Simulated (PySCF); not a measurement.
Compound: C₇H₇BN₂O.
Structure used (PBE0-D3(BJ)/def2-SVP), in Å, numbered top down from 1:
```
atom  x, y, z in Å
O1     2.328   -1.884   -0.677
B2     1.704   -0.695   -0.425
N3     2.506    0.486   -0.464
N4     2.098    1.742   -0.244
C5     0.851    1.934    0.035
C6    -0.155    0.899    0.130
C7    -1.491    1.219    0.443
C8    -2.445    0.220    0.531
C9    -2.088   -1.120    0.310
C10   -0.775   -1.442    0.003
C11    0.216   -0.450   -0.093
H12    1.735   -2.638   -0.635
H13    3.497    0.440   -0.673
H14    0.561    2.975    0.210
H15   -1.767    2.263    0.614
H16   -3.480    0.473    0.773
H17   -2.846   -1.904    0.381
H18   -0.516   -2.492   -0.166
```

Computed with PySCF at PBE0/pcSseg-1, non-relativistic, on one gas-phase PBE0-D3(BJ)/def2-SVP geometry that isn't relaxed in the solvent. The solvent is an IEF-PCM continuum (van der Waals radii × 1.2). The model holds no explicit solvent molecules, cavitation or dispersion.

```csv
run,E − E(gas) (kcal/mol),HOMO (eV),HOMO–LUMO gap (eV),dipole (D)
gas,0.00,-6.59,5.37,2.57
P,-3.45,-6.58,5.38,2.93
Q,-7.43,-6.61,5.38,3.38
```

Task: The runs were made in cyclohexane and tetrahydrofuran. Which run belongs to which solvent?

Result: P = cyclohexane, Q = tetrahydrofuran. The dielectric constants are 2.017 (cyclohexane), 7.426 (tetrahydrofuran), and the energy falls further as ε rises. In this model the ground state sees the solvent through ε alone.

Task: How constant is the ratio of the lowering to (ε − 1)/(2ε + 1)?

Result: 
```json
{"solvent": "cyclohexane", "(ε − 1)/(2ε + 1)": "0.202", "E − E(gas) (kcal/mol)": "-3.45", "ratio (kcal/mol)": "-17.1", "polarisation term (kcal/mol)": "-3.61"}
{"solvent": "tetrahydrofuran", "(ε − 1)/(2ε + 1)": "0.405", "E − E(gas) (kcal/mol)": "-7.43", "ratio (kcal/mol)": "-18.3", "polarisation term (kcal/mol)": "-8.22"}
```

The ratio changes by +7.3 % in size from cyclohexane to tetrahydrofuran. The polarisation term is half the interaction of the solute with the induced surface charges.

Time and hardware: 3 timed runs behind this (PBE0/pcSseg-1 NMR shielding; inputs of 18 atoms) needed 37 to 39 s of wall time each, on one thread of Arm Neoverse V2. The hosts were shared with other jobs, which can slow a run.
